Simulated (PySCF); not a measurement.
PySCF job for Al(H)2(Cl)(NH3) (AlClH5N), SMILES N.[AlH2][Cl] (of its parts, which are bonded in the computed structure), neutral, multiplicity 1, PBE0/pcSseg-1. The structure is a stationary point at ωB97X-D3(BJ)/def2-TZVP.

```python
import numpy as np
from pyscf import gto, scf, dft
from pyscf.prop.nmr import rks as nmr

mol = gto.M(
    atom='''
    Al    0.83372963    0.39993722    0.00000000
    H     1.53010764    0.75668224    1.38181549
    H     1.53010764    0.75668224   -1.38181550
    Cl   -0.31647573   -1.41582509   -0.00000000
    N    -0.76337061    1.67308988    0.00000000
    H    -1.33737600    1.49523101   -0.81982042
    H    -0.50026671    2.65438699   -0.00000001
    H    -1.33737600    1.49523101    0.81982042
    ''',
    basis='pcSseg-1',
    charge=0,
    spin=0,
    max_memory=1600,
    verbose=3,
)
mf = dft.RKS(mol, xc='pbe0')
mf.grids.level = 3
mf.conv_tol = 1e-10
mf.max_cycle = 100
mf.kernel()
n = nmr.NMR(mf)
n.verbose = 2
n.max_cycle_cphf = 60
sigma = n.kernel()
print('atom   isotropic/ppm   span/ppm')
for i, s in enumerate(sigma):
    w = np.linalg.eigvalsh((s + s.T) / 2)
    print(f'{mol.atom_symbol(i):2s}{i + 1:3d} {w.mean():14.3f} {w[2] - w[0]:11.3f}')
```

Output:

```
converged SCF energy = -760.116412615752
atom   isotropic/ppm   span/ppm
Al  1        426.872      83.459
H   2         27.110       8.282
H   3         27.110       8.282
Cl  4        996.767     141.799
N   5        229.143      24.243
H   6         29.418      14.813
H   7         29.696      16.876
H   8         29.418      14.813
```

The calculation finished and met its thresholds.
